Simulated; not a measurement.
Reactions of C$_{2}$H$_{7}$NSSi (`C=C(N)S[SiH3]`).

Gas-phase electronic energies from the program, PBE0-D4/def2-TZVP geometries. CCSD(T)/CBS adds triple-zeta CCSD(T) − MP2 to the extrapolated MP2 energy (def2 sets, frozen cores). This one scheme is used for every species. Functionals use def2-TZVPP. B3LYP here is the variant with VWN-RPA as its local correlation; programs differ in this. def2 core potentials past Kr. For Ga, Ge, Se, Sn, Te outer-core shells are correlated without core-valence functions, which leaves a few kJ/mol of doubt a bond. Scalar relativity is left out up to krypton. Each species was taken in one conformer, which may not be the lowest.

```tsv
reaction	CCSD(T)/CBS(def2) (eV)
`C=C(N)S[SiH3]` + `[GeH3][SeH]` → `[SiH3][Se][GeH3]` + `C=C(N)S`	-0.07
`C=C(N)S[SiH3]` + H–F → `C=C(F)S[SiH3]` + NH₃	?
`C=C(N)S[SiH3]` + `C=CCO` → `C=CCO[SiH3]` + `C=C(N)S`	-0.21
`C=C(N)S[SiH3]` + NH₃ → `C=C(N)N` + `[SiH3]S`	?
`C=C(N)S[SiH3]` + H₂Te → `C=C(N)[TeH]` + `[SiH3]S`	-0.05
`C=C(N)S[SiH3]` + `[SiH3]C[SeH]` → `[SiH3]C[Se][SiH3]` + `C=C(N)S`	0.03
`C=C(N)S[SiH3]` + `B[CH2][SnH3]` → `[SiH3]B[CH2][SnH3]` + `C=C(N)S`	0.74
`C=C(N)S[SiH3]` + `[OH][Sn][F]` → `[F][Sn][O][SiH3]` + `C=C(N)S`	?
`C=C(N)S[SiH3]` + `[OH][Ga]([OH])[OH]` → `[OH][Ga]([OH])[O][SiH3]` + `C=C(N)S`	-0.38
```

Question: Fill in the missing values. (Estimate.)

Answer: The calculation gave: `C=C(N)S[SiH3]` + H–F → `C=C(F)S[SiH3]` + NH₃: +0.42 eV; `C=C(N)S[SiH3]` + NH₃ → `C=C(N)N` + `[SiH3]S`: 0.00 eV; `C=C(N)S[SiH3]` + `[OH][Sn][F]` → `[F][Sn][O][SiH3]` + `C=C(N)S`: -0.52 eV.

Largest T1 diagnostic: 0.018, for `[OH][Sn][F]`.

Wall times of runs on species here (2 to 13 atoms): PBE0-D4/def2-TZVPP single point (21 runs), 0.15 to 6.5 s each; PBE0-D4/def2-TZVP vibrational analysis (16 runs), 1.2 s to 3.9 min each. They ran on 2 to 4 threads of various AMD EPYC, Arm Neoverse and Intel Xeon processors (where recorded). Some hosts were shared, so the times are rough. The program was a development build.
